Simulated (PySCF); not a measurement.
Geometries of 2 isomers of C4H10Si, from PBE0-D3(BJ)/def2-SVP geometry optimisation, gas phase (PySCF 2.14.0). One conformer each, no zero-point energy, no frequencies.

Question: Which isomer lies lower at this level?
A.
```xyz
15
angstrom
C     -1.484    1.465    0.633
C     -0.909    0.362    0.132
C     -1.583   -0.482   -0.914
Si     0.792   -0.165    0.742
C      2.016   -0.296   -0.682
H     -0.993    2.080    1.394
H     -2.475    1.798    0.301
H     -1.694   -1.525   -0.574
H     -0.986   -0.519   -1.841
H     -2.582   -0.097   -1.170
H      0.686   -1.505    1.409
H      1.267    0.830    1.753
H      2.102    0.664   -1.212
H      3.015   -0.578   -0.315
H      1.695   -1.061   -1.406
```
B.
```xyz
15
angstrom
C      2.181    0.568    0.374
Si     0.401    0.630   -0.215
C     -1.028    0.230    0.968
C     -1.656   -0.564   -0.208
C     -0.397   -0.866   -1.064
H      2.405    1.426    1.028
H      2.375   -0.355    0.942
H      2.881    0.601   -0.476
H      0.164    1.903   -0.972
H     -0.691   -0.449    1.770
H     -1.652    1.014    1.420
H     -2.340    0.091   -0.773
H     -2.241   -1.452    0.088
H     -0.543   -0.921   -2.152
H      0.088   -1.800   -0.734
```

Answer: B. That is `C[SiH]1CCC1`, 8.2 kcal/mol below the other.

| SMILES | atoms numbered as above | E (Eh) | relative (kcal/mol) | relative (kJ/mol) | dipole (D) |
| --- | --- | --- | --- | --- | --- |
| C[SiH]1CCC1 | [CH3:1][SiH:2]1[CH2:3][CH2:4][CH2:5]1 | -447.41946 | 0.0 | 0.0 | 0.68 |
| C=C(C)[SiH2]C | [CH2:1]=[C:2]([CH3:3])[SiH2:4][CH3:5] | -447.40635 | 8.2 | 34.4 | 0.88 |

As drawn, the lower has a four-membered ring, which the higher lacks; the higher has a C=C bond outside aromatic rings, which the lower lacks.

Of two timed runs behind this (PBE0-D3(BJ)/def2-SVP geometry optimisation; inputs of 15 atoms), the shorter took 67 s of wall time and the longer 73 s, on one thread of Arm Neoverse V1 (where recorded). Some hosts were shared with other jobs.
